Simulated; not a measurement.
Computed with an electronic-structure code on PBE0-D4/def2-TZVP structures; ΔE is electronic, products minus reactants. CCSD(T)/CBS is the MP2 limit (def2-TZVPP, def2-QZVPP) plus CCSD(T) − MP2 in def2-TZVPP, frozen cores. DFT in def2-TZVPP. Each species was taken in one conformer, which may not be the lowest.

Consider the cleavage of the B–Si bond: `B[SiH2][CH]1[NH][AlH]1` + `OB[SiH2][AlH2]` → `BOB[SiH2][AlH2]` + `[SiH3][CH]1[NH][AlH]1`.

CCSD(T)/CBS gives -139.7 kJ/mol.

(1) Another level gave -144.0 kJ/mol. Which?
A. B2PLYP/def2-TZVPP
B. PBE0/def2-TZVPP
C. HF/def2-TZVPP
D. SCS-MP2/def2-TZVPP

Largest T1 diagnostic among the species: 0.017.

Results:

(1) D. SCS-MP2/def2-TZVPP -144.0, B2PLYP -148.8, PBE0 -137.4, HF/def2-TZVPP -153.9 kJ/mol.

In def2-TZVPP, CCSD(T) changes the Hartree–Fock value by +15.9 kJ/mol (the triples alone add +0.9 kJ/mol) and MP2 changes it by +11.2 kJ/mol.

CCSD(T)/CBS has its own doubt, a few kJ/mol and more with outer-core shells, so smaller differences from it don't rank the levels.

Wall times of runs on species here: PBE0-D4/def2-TZVP vibrational analysis (3 runs), 63 s to 2.3 min each. They ran on 2 to 4 threads of AMD EPYC 9B45 or Intel Xeon at 2.6 GHz (where recorded). Some shared hosts; development build.
